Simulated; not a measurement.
C₂H₃AgN (charge +1), closed shell: a pair in one relaxed arrangement.

The input file, in.yaml:

```yaml
crystal:
  periodic: [false, false, false]
  atoms:
    - {symbol: Ag, position_ang: [-3.545403, 0.625150, -0.154994]}
    - {symbol: C, position_ang: [1.071398, -0.188723, 0.045723]}
    - {symbol: C, position_ang: [-0.344845, 0.060332, -0.012221]}
    - {symbol: N, position_ang: [-1.471974, 0.258596, -0.059354]}
    - {symbol: H, position_ang: [1.317587, -1.042598, -0.588747]}
    - {symbol: H, position_ang: [1.611232, 0.692815, -0.306034]}
    - {symbol: H, position_ang: [1.362007, -0.405672, 1.075627]}
basis:
  gaussian: {orbitals: def2-SVP}
total_charge: 1
hamiltonian: {xc: pbe, dispersion: d4}
```

Run by:

```bash
dft run in.yaml --threads 4 --pin off --events-out ev --progress --plain --max-ram 9574MiB
```

What the program printed:

```
Functional definition: PBE
  name "PBE"
  cite "Perdew, Burke & Ernzerhof, Phys. Rev. Lett. 77, 3865 (1996) doi:10.1103/PhysRevLett.77.3865"
  parent pbe
  parameter kappa = 0.804
  parameter beta = 0.06672455060314922
  exchange = pbe_x(kappa = kappa, mu = beta*pi^2/3)
  correlation = pbe_c(beta = beta)
944 factors; their error is unknown
mean field evaluation 1: about -7583.4730 eV, gradient 7.9e1 eV
mean field evaluation 2: about -7541.8375 eV, gradient 1.5e2 eV
mean field evaluation 4: about -7597.8616 eV, gradient 8.1e0 eV
mean field evaluation 8: about -7598.0081 eV, gradient 1.9e-1 eV
mean field evaluation 16: about -7597.9760 eV, gradient 2.9e-5 eV
mean field -7597.97598411 eV, -279.2204673231 hartree, gradient 2.9e-5 eV, S^2 0.000000; 0 other end points of the search recorded, 0 dependent functions left out
reference -7597.97604441 eV, -279.2204695388 hartree; 20, 20 occupied and 68, 68 virtual orbitals, 944 factors
Total energy: -7598.08284740 eV, -279.2243944763 hartree
```

The lines “mean field evaluation” count trial sets of orbitals through the whole run, from several starts and some on an approximate energy, so they need not fall steadily or lie above the final value.

The run took about 0.81 s on 4 CPU threads of an Intel Xeon Platinum 8375C (shared host).
